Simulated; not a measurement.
A set of 12 reactions (group exchange), with CCSD(T)/CBS values in kJ/mol:

```csv
reaction,ΔE
`[F][AlH][CH2][SiH2]S` + `N/C=C\S` → `N/C=[CH]/[AlH][F]` + `SC[SiH2]S`,39.3
`NBC1BC1` + `FC(F)Br` → `NBC(F)F` + `BrC1BC1`,29.6
`B[SiH2]C#N` + `[CH3][Ga]([CH3])[F]` → `B[CH2][Ga]([CH3])[F]` + `N#C[SiH3]`,-55.5
`BCC(=N)N` + `CC1[SiH2]S1` → `BC1[SiH2]S1` + `CCC(=N)N`,-36.5
`[CH3][Zn][CH2]Cl` + `C#CCC` → `C[CH2][Zn][CH3]` + `C#CCCl`,28.0
`CCCOCF` + `C#C` → `C#CCC` + `COCF`,-10.9
`F[SiH2][AlH][GeH3]` + `BSC` → `CS[BH][GeH3]` + `F[SiH2][AlH2]`,31.3
`CS[Si](F)(F)Cl` + GeH₄ → `F[Si](F)(Cl)[GeH3]` + CH₃SH,51.5
`[CH3][AlH][SiH2][SeH]` + `N[SiH2][SiH3]` → `N[SiH]([SiH3])[SeH]` + `[CH3][AlH][SiH3]`,-8.4
`C=COCCCC` + `F[SiH](F)O[SiH3]` → `C=C[SiH2]O[SiH](F)F` + `CCCCO`,-50.1
`[CH3][AlH][N]([SiH3])[SiH3]` + `[SnH4]` → `[CH3][AlH][SnH3]` + `[SiH3]N[SiH3]`,63.4
`NB(F)[SeH]` + `[SiH3]N[SiH3]` → `[SiH3]N[SiH2][SeH]` + `NBF`,-26.6
```

Isolated molecules relaxed with PBE0-D4/def2-TZVP; ΔE leaves out vibrations. CCSD(T)/CBS is the MP2 limit (def2-TZVPP, def2-QZVPP) plus CCSD(T) − MP2 in def2-TZVPP, frozen cores. This one scheme is used for every species. Double bonds are as drawn, so ΔE can hold a change between cis and trans. Functionals use def2-TZVPP. B3LYP here is the variant with VWN-RPA as its local correlation; programs differ in this. def2 core potentials past Kr. For Br, Ga, Ge, Se, Sn outer-core shells are correlated without core-valence functions, which leaves a few kJ/mol of doubt a bond. Scalar relativity is left out up to krypton. One conformer a species, not always the lowest. Close contacts that the SMILES don't draw, and that count in the energies: S···Al 2.56 Å in `[F][AlH][CH2][SiH2]S`.

Question: Give the mean, mean absolute and largest difference (level minus CCSD(T)/CBS, kJ/mol) for: PBE-D4, r2SCAN-D4, PBE0-D4, B3LYP-D4, ωB97X-V, r2SCAN, HF/def2-TZVPP, MP2/def2-TZVPP, SCS-MP2/def2-TZVPP, CCSD/def2-TZVPP, CCSD(T)/def2-TZVPP, MP2/def2-QZVPP, HF/CBS(def2), CCSD/CBS(def2). (Best estimate.)

Answer: Computed: 
| level | mean | mean absolute | largest |
| --- | --- | --- | --- |
| PBE-D4 | 0.2 | 4.9 | 10.0 |
| r2SCAN-D4 | 2.4 | 4.2 | 10.6 |
| PBE0-D4 | 0.8 | 3.8 | -8.7 |
| B3LYP-D4 | -0.1 | 2.9 | 7.7 |
| ωB97X-V | 2.0 | 2.6 | 9.1 |
| r2SCAN | 2.2 | 4.0 | 10.3 |
| HF/def2-TZVPP | 0.2 | 7.0 | -22.7 |
| MP2/def2-TZVPP | 0.6 | 4.0 | 9.5 |
| SCS-MP2/def2-TZVPP | 0.4 | 3.4 | 8.9 |
| CCSD/def2-TZVPP | 0.6 | 2.1 | 4.8 |
| CCSD(T)/def2-TZVPP | 1.0 | 1.7 | 7.4 |
| MP2/def2-QZVPP | 0.1 | 3.2 | -7.3 |
| HF/CBS(def2) | 0.4 | 6.9 | -23.1 |
| CCSD/CBS(def2) | -0.3 | 1.6 | -3.3 |

The largest T1 diagnostic in the set is 0.014, for `BSC` (customary mark 0.02).

CCSD(T)/CBS is a level of theory with its own doubt, and the functionals carry their triple-zeta basis error, so these figures describe this set and don't rank the functionals.

Wall times of runs on species here (4 to 19 atoms): PBE-D4/def2-TZVPP single point (46 runs), 0.4 to 11 s each on 2 to 4 threads, plus one NVIDIA H100 GPU for 4 of the runs; B3LYP-D4/def2-TZVPP single point (46 runs), 0.45 to 16 s each on 2 to 4 threads, plus one NVIDIA H100 GPU for 4 of the runs; MP2/def2-QZVPP single point (36 runs), 4.7 to 39 s each on 2 to 4 threads, plus one NVIDIA H100 GPU for 4 of the runs; PBE0-D4/def2-TZVP vibrational analysis (32 runs), 6 s to 3.9 min each on 2 to 4 threads, plus one NVIDIA H100 GPU for one of the runs. They ran on various AMD EPYC, Arm Neoverse and Intel Xeon processors (where recorded). Some hosts and some GPUs were shared, so the times are rough. The program was a development build.
